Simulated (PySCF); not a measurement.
The numbers below are computed, except where a source is named.
## GaAs3H6(+)

GaAs3H6(+) is a small molecule, charge +1, doublet. The structure, one conformer, was relaxed in the gas phase by PBE0-D3(BJ)/def2-SVP. No frequency run checks that it is a minimum.

SMILES: [AsH2][Ga]([AsH2])[AsH2] (charge +1)

```xyz
10

Ga    0.469   -0.304    0.370
As    0.706    0.879   -1.808
As   -1.847   -1.150    0.041
As    2.040   -0.670    2.127
H    -0.199    2.051   -1.456
H    -0.314    0.171   -2.684
H    -2.542    0.161   -0.286
H    -1.775   -1.650   -1.391
H     0.963   -0.275    3.134
H     2.540    0.761    1.954
```
(Å; atoms numbered from 1)

EPR values by unrestricted B3LYP, def2-TZVP-core on As Ga, pcH-1 on H (-core: s and p functions uncontracted, three tight s functions added).

Predict g and the largest hyperfine couplings. Where does the spin sit?

g = 1.9932, 2.0064, 2.0675. The spin sits on As3 (49 %, bonded to 1 Ga + 2 H), As2 (48 %, bonded to 1 Ga + 2 H) by Mulliken populations.
```
atom  isotope  isotropic (MHz)  dipolar, principal values (MHz)
 As3     75As            133.9            -163.0, -153.2, 316.2
 As2     75As            100.4            -159.7, -149.5, 309.2
 Ga1     69Ga           -210.7               -49.5, -37.6, 87.1
  H6       1H             22.6                   -7.0, 0.1, 6.9
  H5       1H             -9.9                   -7.2, 1.5, 5.7
 As4     75As              7.2                  -16.0, 7.6, 8.4
```

How do the isotropic couplings move with BHandHLYP?

As3 133.9 to 104.6 MHz, As2 100.4 to 69.3 MHz, Ga1 -210.7 to -366.8 MHz, H6 22.6 to 19.9 MHz.

Hyperfine couplings lack scalar relativity, which matters from Cu on.

The 2 runs behind this took 18 min in all, one thread each of Intel Xeon 6975P-C on a shared host, launched as `OMP_NUM_THREADS=1 python cluster_run.py task.json out`.
